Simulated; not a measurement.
Program: an electronic-structure code.

Input:

```yaml
crystal:
  lattice:
    - [7.67918, 0.0, 0.0]
    - [0.0, 7.67918, 0.0]
    - [0.0, 0.0, 20.219735]
  atoms:
    - { symbol: H, position: [0.409392, 0.0, 0.0494566] }
    - { symbol: H, position: [0.090608, 0.0, 0.0494566] }
    - { symbol: H, position: [0.909392, 0.0, 0.0494566] }
    - { symbol: H, position: [0.590608, 0.0, 0.0494566] }
    - { symbol: H, position: [0.409392, 0.5, 0.0494566] }
    - { symbol: H, position: [0.090608, 0.5, 0.0494566] }
    - { symbol: H, position: [0.909392, 0.5, 0.0494566] }
    - { symbol: H, position: [0.590608, 0.5, 0.0494566] }
    - { symbol: Si, position: [0.25, 0.0, 0.0922613] }
    - { symbol: Si, position: [0.75, 0.0, 0.0922613] }
    - { symbol: Si, position: [0.25, 0.5, 0.0922613] }
    - { symbol: Si, position: [0.75, 0.5, 0.0922613] }
    - { symbol: Si, position: [0.25288845, 0.25012083, 0.15518977] }
    - { symbol: Si, position: [0.74856014, 0.25002238, 0.15478979] }
    - { symbol: Si, position: [0.25024103, 0.74942244, 0.16007089] }
    - { symbol: Si, position: [0.74883774, 0.75035617, 0.16096485] }
    - { symbol: Si, position: [-0.0001301, 0.24142977, 0.21630877] }
    - { symbol: Si, position: [0.50177832, 0.24867227, 0.22117483] }
    - { symbol: Si, position: [0.0011793, 0.75388909, 0.22789433] }
    - { symbol: Si, position: [0.49772852, 0.75545407, 0.22977287] }
    - { symbol: Si, position: [0.0148852, 0.01216327, 0.29150628] }
    - { symbol: Si, position: [0.48467706, 0.01387447, 0.2937257] }
    - { symbol: Si, position: [0.00150893, 0.48530908, 0.2840272] }
    - { symbol: Si, position: [0.49556367, 0.49390536, 0.29231378] }
    - { symbol: Si, position: [0.2471329, 0.06884844, 0.36654059] }
    - { symbol: Si, position: [0.75149174, 0.07971593, 0.34458719] }
    - { symbol: Si, position: [0.24421615, 0.36787197, 0.33810932] }
    - { symbol: Si, position: [0.75329603, 0.39125173, 0.3389316] }
    - { symbol: Cl, position: [0.76156142, 0.00656816, 0.44326893] }
    - { symbol: Cl, position: [0.203243, 0.51561803, 0.44507599] }
    - { symbol: Cl, position: [0.80215381, 0.50091953, 0.44708284] }
    - { symbol: B, position: [0.00350136, 0.56944494, 0.48663588] }
magnetization:
  spin_polarized: true
basis:
  ecutwfc: 420.0
kpoints:
  mp_grid: { grid: [2, 2, 1] }
hamiltonian:
  xc: lda
  pseudopotentials: { kind: paw, paw: { folder: soft_1 } }
scf:
  occupations: { method: gaussian, width: 0.05 }
  lower_state_search: "off"
neb:
  images: 7
  f_tol: 0.05
  initial_path: idpp
  max_iterations: 14
  constraints: [{ sites: [0, 1, 2, 3, 4, 5, 6, 7, 8, 9, 10, 11] }]
  final_atoms:
    - { symbol: H, position: [0.40939201, 0.0, 0.04945663] }
    - { symbol: H, position: [0.09060797, 0.0, 0.04945663] }
    - { symbol: H, position: [0.90939198, 0.0, 0.04945663] }
    - { symbol: H, position: [0.59060795, 0.0, 0.04945663] }
    - { symbol: H, position: [0.40939201, 0.49999998, 0.04945663] }
    - { symbol: H, position: [0.09060797, 0.49999998, 0.04945663] }
    - { symbol: H, position: [0.90939198, 0.49999998, 0.04945663] }
    - { symbol: H, position: [0.59060795, 0.49999998, 0.04945663] }
    - { symbol: Si, position: [0.24999999, 0.0, 0.09226135] }
    - { symbol: Si, position: [0.74999997, 0.0, 0.09226135] }
    - { symbol: Si, position: [0.24999999, 0.49999998, 0.09226135] }
    - { symbol: Si, position: [0.74999997, 0.49999998, 0.09226135] }
    - { symbol: Si, position: [0.24728123, 0.2501304, 0.15516314] }
    - { symbol: Si, position: [0.75163671, 0.25007962, 0.15485891] }
    - { symbol: Si, position: [0.24971856, 0.74936274, 0.16001779] }
    - { symbol: Si, position: [0.7511352, 0.75037142, 0.16103791] }
    - { symbol: Si, position: [-0.00133068, 0.24820887, 0.22120683] }
    - { symbol: Si, position: [0.50024529, 0.24149083, 0.21636859] }
    - { symbol: Si, position: [0.00244307, 0.75541924, 0.22974776] }
    - { symbol: Si, position: [0.49869494, 0.75368782, 0.22788342] }
    - { symbol: Si, position: [0.01579534, 0.01349826, 0.29388481] }
    - { symbol: Si, position: [0.48504385, 0.01192332, 0.2913994] }
    - { symbol: Si, position: [0.0048067, 0.49357405, 0.29221989] }
    - { symbol: Si, position: [0.49815248, 0.48519918, 0.28420247] }
    - { symbol: Si, position: [0.25337268, 0.06785447, 0.36675144] }
    - { symbol: Si, position: [0.74859347, 0.07934721, 0.3443758] }
    - { symbol: Si, position: [0.2556965, 0.36732253, 0.33835297] }
    - { symbol: Si, position: [0.74698767, 0.39097802, 0.33870403] }
    - { symbol: Cl, position: [0.73769099, 0.00863459, 0.44341132] }
    - { symbol: Cl, position: [0.29862535, 0.51510107, 0.44553346] }
    - { symbol: Cl, position: [0.69952327, 0.49831741, 0.44721101] }
    - { symbol: B, position: [0.49862067, 0.56838277, 0.48681224] }
  order_check: false
```

Command:

```bash
$ dft run input.yaml --threads 4 --pin off --max-ram 10240MiB --backend cpu --events-out ev --progress --plain --runs-dir out
```

Problem. What happens?

Solution. The program refused the input.

```
Error: 4 input errors — fix all and re-run
  1. invalid value for `neb.final_atoms`: atom 8 component z is constrained but differs between the endpoints (Δ = 1.011e-6 Å) — what is held must be identical in both
  2. invalid value for `neb.final_atoms`: atom 9 component z is constrained but differs between the endpoints (Δ = 1.011e-6 Å) — what is held must be identical in both
  3. invalid value for `neb.final_atoms`: atom 10 component z is constrained but differs between the endpoints (Δ = 1.011e-6 Å) — what is held must be identical in both
  4. invalid value for `neb.final_atoms`: atom 11 component z is constrained but differs between the endpoints (Δ = 1.011e-6 Å) — what is held must be identical in both
```
